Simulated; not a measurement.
Input:

Input:
```yaml
crystal:
  periodic: [false, false, false]
  atoms:
    - {symbol: B, position_ang: [0.62682402, 0.11216983, 0.51328643]}
    - {symbol: N, position_ang: [-0.55385198, -0.02865833, -0.18505523]}
    - {symbol: H, position_ang: [1.60840647, -0.18876584, -0.13186774]}
    - {symbol: H, position_ang: [-0.86556266, -0.17147495, -1.13917776]}
basis:
  gaussian:
    orbitals: def2-TZVPD
hamiltonian:
  xc: {name: BLYP}
magnetization: {spin_polarized: true, initial_magnetization: 2}
output: {forces: true}
```

**Question.** What final total energy does it print?

**Answer.** -80.66052 Eh (BLYP/def2-TZVPD). The basis has 92 functions.
